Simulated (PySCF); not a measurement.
Isomers of C6H9FO. Method used: TDDFT CAM-B3LYP/def2-SVPD, vertical, gas phase, core orbitals frozen in the response in PySCF. Geometries: GFN2-xTB; one conformer of each isolated species. Triplets are in the Tamm–Dancoff approximation.

Question: Rank by computed S1–T1 gap, lowest first.
A. `C(F)(=O)[C@@H](C)CC=C`
B. `CC[C@H](O)C1=C(F)C1`
C. `F[C@H]1C=C(COC1)C`
D. `C#C[C@](F)(CC)CO`
E. `C1OCC2(CC2)[C@@H]1F`

Answer: E (0.23 eV), D (0.91 eV), A (1.56 eV), B (1.75 eV), C (2.34 eV).

```csv
SMILES,S1−T1 (eV),S1 (eV),T1 (eV),S1 mainly,T1 mainly,f(S1)
F[C@@H]1COCC12CC2,0.23,7.38,7.15,H→L+1 (56%),H→L+1 (58%),0.006
C#C[C@](F)(CC)CO,0.91,6.29,5.38,H→L (33%),H-1→L (17%),0.002
C=CC[C@H](C)C(=O)F,1.56,6.06,4.50,H-1→L (87%),H→L+1 (76%),0.001
CC[C@H](O)C1=C(F)C1,1.75,6.15,4.40,H→L (86%),H→L+2 (48%),0.015
CC1=C[C@H](F)COC1,2.34,6.70,4.37,H→L (45%),H→L (63%),0.068
```

H and L stand for HOMO and LUMO. For `C#C[C@](F)(CC)CO`, `C=CC[C@H](C)C(=O)F` and `CC[C@H](O)C1=C(F)C1` the leading configurations of S1 and T1 differ. Singlets come from full response and triplets from the Tamm–Dancoff approximation.

Cost: 5 timed runs behind this (TDDFT CAM-B3LYP/def2-SVPD; inputs of 17 atoms) took 40 s to 4.6 min of wall time each (median 1.7 min), on one thread of various Arm Neoverse and Intel Xeon processors (where recorded). Some hosts were shared, so the times are rough.
